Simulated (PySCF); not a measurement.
## Electron correlation in Po (polonium, neutral)

[Xe] 4f14 5d10 6s1 6p5, high-spin 3P determinant (an excited configuration). All numbers are calculated (PySCF 2.14, scalar relativity through the core potential, in def2-TZVPPD with the def2 core potential (60 electrons) (7s6p4d2f, 59 functions)). Frozen: 5s2 5p6 5d10; 6 electrons correlated.

MP2 pair energies summed by pair of shells (mhartree):

| pair | energy | share (%) |
| --- | --- | --- |
| 6p-6p | -90.18 | 88.1 |
| 6s-6p | -12.22 | 11.9 |

Total MP2 correlation energy: -102.40 mhartree.

Same-spin part -18.94 and opposite-spin part -83.45 mhartree; SCS-MP2 scales them by 1/3 and 6/5 to -106.46 mhartree.
